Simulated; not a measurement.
Reactions of `Cl[SiH2][ZnH]`.

Calculated with an electronic-structure code (gas phase, PBE0-D4/def2-TZVP geometries, no zero-point term in ΔE). CCSD(T)/CBS is the MP2 limit (def2-TZVPP, def2-QZVPP) plus CCSD(T) − MP2 in def2-TZVPP, frozen cores. This one scheme is used for every species. Scalar relativity is left out up to krypton. Each species was taken in one conformer, which may not be the lowest.

(1) Order these by ΔE at CCSD(T)/CBS, lowest first. (An estimate is asked.)
A. `Cl[SiH2][ZnH]` + `CF` → `FC[SiH2][ZnH]` + HCl
B. `Cl[SiH2][ZnH]` + `[CH3][Al]([F])[CH2]F` → `[CH3][Zn][SiH2]Cl` + `F[CH2][AlH][F]`
C. `Cl[SiH2][ZnH]` + `[OH][Al]([F])[CH2][SiH3]` → `[OH][Al]([F])[ZnH]` + `[SiH3]C[SiH2]Cl`
D. `Cl[SiH2][ZnH]` + `C=N` → `C=N[SiH2]Cl` + `[ZnH2]`
E. `Cl[SiH2][ZnH]` + `FC([SiH3])SS` → `F[CH]([SiH3])[ZnH]` + `SS[SiH2]Cl`
F. `Cl[SiH2][ZnH]` + H–F → `[F][ZnH]` + `[SiH3]Cl`
G. `Cl[SiH2][ZnH]` + `[AlH3]` → `[AlH2][SiH2][ZnH]` + HCl

Largest T1 diagnostic: 0.018, for `[F][ZnH]`.

Results:

(1) F (-70.5 kJ/mol), E (-47.7 kJ/mol), D (-30.2 kJ/mol), C (-14.5 kJ/mol), B (+19.9 kJ/mol), G (+64.8 kJ/mol), A (+111.2 kJ/mol).

Wall times of runs on species here (2 to 11 atoms): PBE0-D4/def2-TZVPP single point (21 runs), 0.15 to 5.5 s each; PBE0-D4/def2-TZVP vibrational analysis (18 runs), 1.2 s to 3.5 min each. They ran on 2 to 4 threads of various AMD EPYC, Arm Neoverse and Intel Xeon processors (where recorded). Some hosts were shared, and the program was a development build.
